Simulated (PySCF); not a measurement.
## Computed structure and properties of Nd(OCH3)2

System: Nd(OCH3)2 (singlet in the valence; each metal's 4f electrons, 4 of them, lie in its core potential, out of spins and levels); start: template (C2v). Method: PySCF 2.14.0, RKS PBE0, Nd lcecp-0-SVP with ECP50, O def2-SVP, C def2-SVP, H def2-SVP; non-relativistic Hamiltonian with scalar-relativistic core potentials where named; density fitting; no spin-orbit coupling.

Input of the relaxation:

```python
mol = gto.M(atom='''
Nd     0.00000     0.00000    -0.36923
O      2.05670     0.00000     0.55117
C      3.34370     0.00000     1.12717
H      4.09510     0.00000     0.33757
H      3.46540     0.89000     1.74457
H      3.46540    -0.89000     1.74457
O     -2.05670     0.00000     0.55117
C     -3.34370     0.00000     1.12717
H     -4.09510     0.00000     0.33757
H     -3.46540    -0.89000     1.74457
H     -3.46540     0.89000     1.74457''',
    basis={'Nd': 'lcecp-0-SVP', 'O': 'def2-SVP', 'C': 'def2-SVP', 'H': 'def2-SVP'},
    ecp={'Nd': 'lcecp-0-SVP'},
    charge=0, spin=0)
mf = dft.RKS(mol, xc='PBE0')
mf.grids.atom_grid = (50, 194)  # f atoms: unpruned, at least (60, 302)
mf = mf.density_fit()  # fitting sets: Nd AutoAux, O def2-universal-JKFIT, C def2-universal-JKFIT, H def2-universal-JKFIT
mf.conv_tol = 1e-08; mf.max_cycle = 55
mf.kernel(dm0)  # dm0: converged density of the start geometry
# quasi-Newton relaxation in Cartesian coordinates to a largest gradient under 0.00045 Eh/bohr, steps kept in the point group
```

Run from Python with OMP_NUM_THREADS=2; the lines above give its settings. Where DIIS fails, smearing, a level shift and second-order steps follow.
It took 89 s on 2 threads of Intel(R) Xeon(R) Platinum 8488C (Sapphire Rapids), with other jobs on the host, from the converged density of the start.

Course of the relaxation:

```csv
step,energy above end (eV),largest force component within the symmetry (eV/Å)
0,0.1973,2.245
1,0.0372,0.603
2,0.0223,0.117
3,0.0199,0.067
4,0.0154,0.127
5,0.0133,0.154
6,0.0095,0.140
7,0.0072,0.064
8,0.0059,0.037
9,0.0041,0.139
10,0.0034,0.093
11,0.0008,0.109
12,0.0001,0.055
13,0.0000,0.005
```

Relaxed geometry (C2v):

```xyz
11

Nd    0.0000    0.0000   -0.7657
O     1.9433    0.0000    0.2812
C     3.0052    0.0000    1.1500
H     3.9889    0.0000    0.6292
H     3.0183    0.8873    1.8215
H     3.0183   -0.8873    1.8215
O    -1.9433    0.0000    0.2812
C    -3.0052    0.0000    1.1500
H    -3.9889    0.0000    0.6292
H    -3.0183   -0.8873    1.8215
H    -3.0183    0.8873    1.8215
```

```csv
contact,Å
Nd1–O2 (OCH3),2.207
Nd1–O7 (OCH3),2.207
```

On the finer grid (75, 302):

```
HOMO                                                          : not given (4f levels lie in the core)
LUMO                                                          : not given (4f levels lie in the core)
Dipole about the centre of mass                               : 4.88 D
Set of Mulliken populations of Nd1 outside the core potential : s 2.08, p 6.12, d 0.78, f 0.04
D3(BJ) dispersion energy (not in the energies)                : -0.149 eV
```

```csv
atom,Mulliken (e),Löwdin (e),spin (e)
Nd1,0.97,0.81,0.00
O2,-0.63,-0.44,0.00
C3,0.16,0.04,0.00
H4,-0.01,0.00,0.00
H5,0.00,0.00,0.00
H6,0.00,0.00,0.00
O7,-0.63,-0.44,0.00
C8,0.16,0.04,0.00
H9,-0.01,0.00,0.00
H10,0.00,0.00,0.00
H11,0.00,0.00,0.00
```

The 4f levels lie in the core potential and are missing. Their spin isn't counted.

On the grid (50, 194), as all that follows. Harmonic modes: 2 unstable but soft, so probably a saddle point, though modes this soft are near the noise (counted below −25 cm⁻¹); lowest -37 cm⁻¹ (negative: unstable), highest 2984 cm⁻¹, zero-point energy 2.184 eV.

Taking off one OCH3 (charge -1, singlet; the rest: singlet) in vacuum, both parts rigid, costs 8.39 eV; the small basis without counterpoise inflates it. Most of it is the attraction of opposite charges; other ways to part are cheaper, and one spin state was tried for the rest.

Rigid scan of OCH3 along the line from its metal:

| distance to O2 (Å) | energy (eV) |
| --- | --- |
| 1.91 | 0.963 |
| 2.01 | 0.369 |
| 2.11 | 0.080 |
| 2.21 | 0.000 |
| 2.31 | 0.062 |
| 2.41 | 0.216 |
| 2.61 | 0.671 |
| 2.91 | 1.458 |
| 3.31 | 2.410 |
| 3.81 | 3.290 |

One start shape was tried, so this needn't be the lowest isomer.

An lcecp potential fixes the number of 4f electrons, so in runs with it no electron can move into or out of that shell; real Nd(II) is rare or takes another configuration.
